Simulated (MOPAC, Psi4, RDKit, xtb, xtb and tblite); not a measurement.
Torsional profile of C₁₁H₉N, SMILES c1ccc(-c2ccccn2)cc1. Scanned: dihedral C3–C4–C5–N10; all other coordinates were relaxed at GFN2-xTB. Points at φ and −φ are mirror images.

Atom numbering (GFN2-xTB optimised geometry, Å):
```
21

C     -3.4629     0.0105    -0.1239
C     -2.7320     0.8572    -0.9416
C     -1.3525     0.8507    -0.8900
C     -0.6711    -0.0025    -0.0194
C      0.7997     0.0312    -0.0049
C      1.5792    -0.7790     0.8259
C      2.9574    -0.6768     0.7695
C      3.5326     0.2267    -0.1096
C      2.6801     0.9886    -0.8948
N      1.3682     0.8968    -0.8466
C     -1.4186    -0.8494     0.7979
C     -2.8002    -0.8406     0.7440
H     -4.5424     0.0133    -0.1619
H     -3.2418     1.5242    -1.6214
H     -0.7715     1.5044    -1.5208
H      1.1254    -1.4800     1.5077
H      3.5754    -1.2957     1.4048
H      4.6032     0.3363    -0.1835
H      3.0681     1.7123    -1.6013
H     -0.9327    -1.5247     1.4852
H     -3.3638    -1.5036     1.3847
```

Levels of theory: UFF // GFN2-xTB (RDKit); GFN2-xTB (xtb and tblite); PBE/def2-SVP // GFN2-xTB (Psi4); PM6, restricted, heats of formation // GFN2-xTB (MOPAC); GFN1-xTB // GFN2-xTB (xtb); PBE-D3(BJ)/def2-SVP // GFN2-xTB (Psi4).

Energies in mEh, each method relative to its own lowest point.

```
φ / °  UFF  GFN2-xTB  PBE/def2-SVP  PM6  GFN1-xTB  PBE-D3(BJ)/def2-SVP
-----  ---  --------  ------------  ---  --------  -------------------
-150   0.0       0.0           0.9  0.2       0.2                  0.9
-120   1.9       2.3           5.5  0.0       3.3                  5.6
-90    4.9       4.4           9.3  0.5       5.6                  9.5
-60    1.8       2.3           5.6  0.0       3.3                  5.7
-30    0.0       0.0           1.0  0.2       0.3                  1.0
0      3.7       0.5           0.0  1.4       0.0                  0.0
30     0.0       0.0           1.0  0.2       0.3                  1.0
60     1.8       2.3           5.6  0.0       3.3                  5.7
90     4.9       4.4           9.3  0.5       5.6                  9.5
120    1.9       2.3           5.5  0.0       3.3                  5.6
150    0.0       0.0           0.9  0.2       0.2                  0.9
180    3.7       0.5           0.0  1.4       0.0                  0.0
```

Root-mean-square difference from the PBE-D3(BJ)/def2-SVP profile, itself a level with limits, after the best constant shift (mEh): UFF 2.8, GFN2-xTB 1.9, PBE/def2-SVP 0.1, PM6 3.6, GFN1-xTB 1.3.
